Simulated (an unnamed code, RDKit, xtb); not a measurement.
Species: methylsilylboronic acid, CH$_{7}$BO$_{2}$Si, net charge 0, singlet state. SMILES: OB([SiH2]C)O

Atoms: C1, Si2, B3, O4, O5, H6, H7, H8, H9, H10, H11, H12. Bonds: C1-Si2, C1-H6, C1-H7, C1-H8, Si2-B3, Si2-H9, Si2-H10, B3-O4, B3-O5, O4-H11, O5-H12.

Optimised bond lengths (Å) and angles (degrees) at several levels: UFF with RDKit; GFN2-xTB with xtb; HF/def2-TZVP with the unnamed code; SVWN5/def2-TZVP with the unnamed code; PBE/def2-TZVP with the unnamed code; B3LYP-D3(BJ)/def2-TZVP with the unnamed code; PBE0/def2-TZVP with the unnamed code.

```csv
coordinate,UFF,GFN2-xTB,HF/def2-TZVP,SVWN5/def2-TZVP,PBE/def2-TZVP,B3LYP-D3(BJ)/def2-TZVP,PBE0/def2-TZVP
C1-Si2,1.867,(withheld),1.890,1.873,1.896,1.889,1.884
C1-H6,1.109,(withheld),1.086,1.103,1.101,1.093,1.094
C1-H7,1.109,(withheld),1.085,1.101,1.099,1.091,1.092
Si2-B3,1.942,(withheld),2.059,2.015,2.042,2.035,2.038
Si2-H9,1.470,(withheld),1.482,1.500,1.501,1.486,1.491
B3-O4,1.460,(withheld),1.361,1.366,1.382,1.373,1.370
B3-O5,1.460,(withheld),1.351,1.352,1.370,1.361,1.358
O4-H11,0.990,(withheld),0.940,0.973,0.970,0.961,0.959
Si2-C1-H6,109.5,(withheld),111.3,111.0,111.3,111.2,111.3
Si2-C1-H7,109.4,(withheld),110.9,111.8,110.9,111.3,110.9
H6-C1-H7,109.5,(withheld),107.5,107.2,107.4,107.5,107.5
H6-C1-H8,109.5,(withheld),108.1,108.3,108.2,108.1,108.3
C1-Si2-B3,109.8,(withheld),112.1,108.4,111.5,110.7,111.4
```

What belongs in the gaps?


- C1-Si2, GFN2-xTB: 1.915
- C1-H6, GFN2-xTB: 1.088
- C1-H7, GFN2-xTB: 1.084
- Si2-B3, GFN2-xTB: 1.979
- Si2-H9, GFN2-xTB: 1.475
- B3-O4, GFN2-xTB: 1.367
- B3-O5, GFN2-xTB: 1.349
- O4-H11, GFN2-xTB: 0.955
- Si2-C1-H6, GFN2-xTB: 111.7
- Si2-C1-H7, GFN2-xTB: 111.2
- H6-C1-H7, GFN2-xTB: 107.2
- H6-C1-H8, GFN2-xTB: 107.6
- C1-Si2-B3, GFN2-xTB: 110.5
